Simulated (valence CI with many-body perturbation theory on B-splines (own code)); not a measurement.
E1 transitions of Cf⁹³⁺

Level of theory: valence CI with perturbative core correlation (CI+MBPT): three valence electrons over a frozen Dirac-Fock core [He], a basis of 11 s, 11 p, 9 d, 7 f, 5 g, 2 h, 1 i functions for each j, with the one-electron correlation potential Σ1 (screened to all orders), the two-electron term Σ2, the three-electron term Σ3, Breit, model QED; selected single and double excitations, second order for the rest (own B-spline code, finite nucleus).

No measured spectrum was set against this ion. As an estimate, large intervals hold to a few tenths of a per cent, small ones and those within an open d or f shell to about a per cent.

Lines 101 to 150 of 238 in falling wavelength, among levels below 239570 × 10³ cm⁻¹, chosen from the strongest by gf and those to the six lowest levels. Wavelengths and rates use the calculated energies. Electric multipoles are in the length gauge, E1 and E2 with the static RPA response of the core. Weak lines are less certain than strong ones. Lines between different terms over intervals too small for the method are left out, as are lines whose strength nearly cancels. The highest levels of a list are the least certain.

Levels are named by their leading jj configuration (3d3/2^4 stands for four electrons in 3d with j = 3/2), which in mixed levels can hold well under half, so a name can repeat and another be missing. Letters in brackets count levels of one name in rising energy.

```tsv
λ vac (Å)	Upper	Lower	A (s⁻¹)	log gf	Branch %
1.963	(2s^2 4f5/2) J=5/2	(2s^2 3d3/2) J=3/2	1.15e+15	0.60	85.6
1.944	(2s^2 4d5/2) J=5/2	(2s^2 3p3/2) J=3/2	5.41e+14	0.26	24.4
1.709	(2p1/2^2 4p1/2) J=1/2	(2p1/2^2 3s) J=1/2	3.37e+14	-0.53	20.1
1.703	(2s 2p1/2 4p1/2) J=3/2	(2s 2p1/2 3s) J=3/2	1.89e+14	-0.48	15.7
1.576	(2s^2 4d3/2) J=3/2	(2s^2 3p1/2) J=1/2	3.71e+14	-0.26	14.0
1.574	(2s 2p1/2 4d3/2) J=3/2 [a]	(2s 2p1/2 3p1/2) J=1/2 [a]	3.51e+14	-0.28	25.3
1.572	(2s 2p1/2 4d3/2) J=5/2	(2s 2p1/2 3p1/2) J=3/2	3.77e+14	-0.08	49.4
0.7988	(2s 2p1/2 3s) J=3/2	(2s 2p1/2 2p3/2) J=3/2 [b]	1.66e+14	-1.20	13.0
0.7960	(2s 2p1/2 3s) J=1/2 [b]	(2s 2p1/2 2p3/2) J=3/2 [b]	6.14e+14	-0.93	56.5
0.7928	(2s 2p1/2 3s) J=3/2	(2s 2p1/2 2p3/2) J=5/2	8.11e+14	-0.51	63.4
0.7924	(2s 2p1/2 3s) J=1/2 [a]	(2s 2p1/2 2p3/2) J=3/2 [a]	9.38e+14	-0.75	79.9
0.7915	(2s^2 3s) J=1/2	(2s^2 2p3/2) J=3/2	1.07e+15	-0.70	82.4
0.7907	(2s 2p1/2 3s) J=3/2	(2s 2p1/2 2p3/2) J=3/2 [a]	6.68e+13	-1.60	5.2
0.7901	(2s 2p3/2 3s) J=3/2 [a]	(2s 2p3/2^2) J=5/2	8.00e+14	-0.52	53.3
0.7147	(2s 2p1/2 3d3/2) J=3/2 [a]	(2s 2p1/2 2p3/2) J=3/2 [b]	3.69e+14	-0.95	21.4
0.7132	(2s 2p1/2 3d3/2) J=5/2	(2s 2p1/2 2p3/2) J=3/2 [b]	6.69e+13	-1.51	7.0
0.7123	(2s 2p1/2 3d3/2) J=3/2 [b]	(2s 2p1/2 2p3/2) J=3/2 [b]	1.74e+14	-1.28	2.4
0.7121	(2s 2p1/2 3d3/2) J=1/2	(2s 2p1/2 2p3/2) J=3/2 [b]	2.56e+14	-1.41	3.3
0.7084	(2s 2p1/2 3d3/2) J=5/2	(2s 2p1/2 2p3/2) J=5/2	7.62e+14	-0.46	80.3
0.7082	(2s 2p1/2 3d3/2) J=3/2 [a]	(2s 2p1/2 2p3/2) J=3/2 [a]	4.28e+14	-0.89	24.9
0.7076	(2s 2p1/2 3d3/2) J=3/2 [b]	(2s 2p1/2 2p3/2) J=5/2	1.89e+14	-1.25	2.6
0.7068	(2s^2 3d3/2) J=3/2	(2s^2 2p3/2) J=3/2	8.62e+14	-0.59	13.7
0.7067	(2s 2p1/2 3d3/2) J=5/2	(2s 2p1/2 2p3/2) J=3/2 [a]	4.62e+13	-1.68	4.9
0.7059	(2s 2p1/2 3d3/2) J=3/2 [b]	(2s 2p1/2 2p3/2) J=3/2 [a]	3.60e+14	-0.97	5.0
0.7056	(2s 2p1/2 3d3/2) J=1/2	(2s 2p1/2 2p3/2) J=3/2 [a]	1.10e+14	-1.78	1.4
0.6987	(2s 2p1/2 3d5/2) J=5/2 [a]	(2s 2p1/2 2p3/2) J=3/2 [b]	5.25e+14	-0.64	10.3
0.6974	(2p1/2^2 3p3/2) J=3/2	(2s 2p1/2 2p3/2) J=1/2	1.78e+15	-0.29	61.6
0.6973	(2p1/2^2 3p3/2) J=3/2	(2s 2p1/2 2p3/2) J=3/2 [b]	4.09e+14	-0.92	14.2
0.6972	(2s 2p3/2 3d5/2) J=3/2 [a]	(2s 2p3/2^2) J=3/2	1.71e+15	-0.30	39.7
0.6971	(2s 2p3/2 3d5/2) J=3/2 [a]	(2s 2p3/2^2) J=1/2	1.64e+15	-0.32	38.0
0.6967	(2p1/2^2 3d5/2) J=5/2	(2p1/2^2 2p3/2) J=3/2	4.98e+15	0.34	98.4
0.6967	(2s 2p1/2 3d5/2) J=5/2 [b]	(2s 2p1/2 2p3/2) J=3/2 [b]	3.92e+15	0.23	77.0
0.6966	(2s 2p3/2 3d5/2) J=1/2	(2s 2p3/2^2) J=1/2	2.56e+15	-0.43	73.6
0.6965	(2s 2p1/2 3p3/2) J=5/2	(2s^2 2p3/2) J=3/2	4.39e+13	-1.72	47.9
0.6959	(2s 2p1/2 3d5/2) J=3/2	(2s 2p1/2 2p3/2) J=1/2	2.04e+15	-0.23	62.4
0.6958	(2s 2p1/2 3d5/2) J=3/2	(2s 2p1/2 2p3/2) J=3/2 [b]	4.71e+14	-0.86	14.4
0.6957	(2p1/2 2p3/2 3p3/2) J=1/2 [b]	(2s 2p3/2^2) J=1/2	2.30e+15	-0.48	69.0
0.6941	(2s 2p1/2 3d5/2) J=5/2 [a]	(2s 2p1/2 2p3/2) J=5/2	5.91e+13	-1.59	1.2
0.6927	(2s 2p1/2 3d5/2) J=7/2	(2s 2p1/2 2p3/2) J=5/2	5.05e+15	0.46	100.0
0.6926	(2s 2p3/2 3d5/2) J=5/2 [b]	(2s 2p3/2^2) J=3/2	7.17e+15	0.49	95.2
0.6925	(2s 2p1/2 3d5/2) J=5/2 [a]	(2s 2p1/2 2p3/2) J=3/2 [a]	4.51e+15	0.29	88.2
0.6922	(2s 2p3/2 3d5/2) J=3/2 [b]	(2s 2p3/2^2) J=1/2	2.45e+15	-0.15	54.1
0.6921	(2s 2p1/2 3d5/2) J=5/2 [b]	(2s 2p1/2 2p3/2) J=5/2	7.20e+14	-0.51	14.1
0.6919	(2s 2p3/2 3d5/2) J=5/2 [a]	(2s 2p3/2^2) J=5/2	2.49e+15	0.03	69.9
0.6914	(2s^2 3d5/2) J=5/2	(2s^2 2p3/2) J=3/2	5.08e+15	0.34	99.9
0.6913	(2s 2p3/2 3d5/2) J=7/2 [a]	(2s 2p3/2^2) J=5/2	6.77e+15	0.59	98.2
0.6911	(2p1/2^2 3p3/2) J=3/2	(2s 2p1/2 2p3/2) J=3/2 [a]	1.33e+14	-1.42	4.6
0.6910	(2p1/2 2p3/2 3p3/2) J=5/2 [b]	(2s 2p3/2^2) J=5/2	1.32e+15	-0.25	58.6
0.6905	(2s 2p1/2 3d5/2) J=5/2 [b]	(2s 2p1/2 2p3/2) J=3/2 [a]	3.74e+14	-0.80	7.3
0.6896	(2s 2p1/2 3d5/2) J=3/2	(2s 2p1/2 2p3/2) J=3/2 [a]	1.70e+14	-1.31	5.2
```

Cost: the run behind this took 2.3 min of wall time on one thread of Arm Neoverse V1. The host was shared with other jobs, which can slow a run.
